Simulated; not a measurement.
Compare A (`OC[BH][AlH2]`) with its isomer B (`C[BH][AlH][OH]`).

Program: an electronic-structure code. Geometries: PBE0-D4/def2-TZVP. ΔE: electronic, gas phase. CCSD(T)/CBS adds triple-zeta CCSD(T) − MP2 to the extrapolated MP2 energy (def2 sets, frozen cores). DFT in def2-TZVPP. B3LYP here is the variant with VWN-RPA as its local correlation; programs differ in this. One conformer a species, not always the lowest.

A:

```xyz
10

O    -0.465    1.069   -2.030
C    -0.635    0.330   -0.836
B     0.660    0.160    0.003
Al    0.786   -0.883    1.852
H    -1.310    1.126   -2.483
H    -1.398    0.788   -0.178
H    -1.029   -0.684   -1.038
H     1.662    0.660   -0.438
H     0.587   -0.130    3.243
H     1.141   -2.437    1.904
```

B:

```xyz
10

C    -0.150    1.769   -0.193
B    -0.725    0.421    0.329
Al   -0.040   -1.520   -0.225
O     1.357   -2.099    0.566
H    -0.855    2.605   -0.190
H     0.592    2.010    0.592
H     0.403    1.749   -1.133
H    -1.587    0.511    1.167
H    -0.720   -2.484   -1.304
H     1.726   -2.963    0.393
```

Q: Which isomer does CCSD(T)/CBS put lower? Give the gap. (Best estimate.)

A: the program gave: B, by 245.2 kJ/mol.

Q: Give E(B) − E(A) in kJ/mol with MP2/def2-TZVPP, B3LYP-D4, B2PLYP, PBE0-D4, CCSD/def2-TZVPP, CCSD(T)/def2-TZVPP, PBE-D4. (An estimate is asked.)

A: the program gave: MP2/def2-TZVPP -254.6, B3LYP-D4 -238.9, B2PLYP -245.9, PBE0-D4 -232.9, CCSD/def2-TZVPP -243.0, CCSD(T)/def2-TZVPP -243.1, PBE-D4 -229.1. None reverses the order clearly.

Q: Does the order hold for the free energy at 298.15 K (harmonic terms from PBE0-D4)? (Best estimate.)

A: the program gave: Yes: G(B) − G(A) = -239.3 kJ/mol, for one conformer each. Modes under 60 cm⁻¹, often nearly free rotors, make the harmonic entropy too high.

Largest T1 diagnostic: 0.012.

From BLYP to BHLYP (50 % exact exchange), in def2-TZVPP and without D4, E(B) − E(A) moves by −5.5 kJ/mol. In def2-TZVPP, CCSD(T) changes the Hartree–Fock value by −5.3 kJ/mol (the triples alone add −0.0 kJ/mol) and MP2 changes it by −16.8 kJ/mol.

Wall times of runs on species here (10 atoms): PBE-D4/def2-TZVPP single point (2 runs), 2.3 to 3.2 s each; PBE0-D4/def2-TZVPP single point (2 runs), 2.6 to 3.3 s each; B3LYP-D4/def2-TZVPP single point (2 runs), 3.8 to 5.5 s each; PBE0-D4/def2-TZVP relaxation (2 runs), 32 s to 1.7 min each; CCSD(T)/def2-TZVPP single point (2 runs), 63 to 90 s each; PBE0-D4/def2-TZVP vibrational analysis (2 runs), 1.8 to 2.5 min each. They ran on 2 threads of Arm Neoverse V2. The hosts were shared with other jobs. The program was a development build.
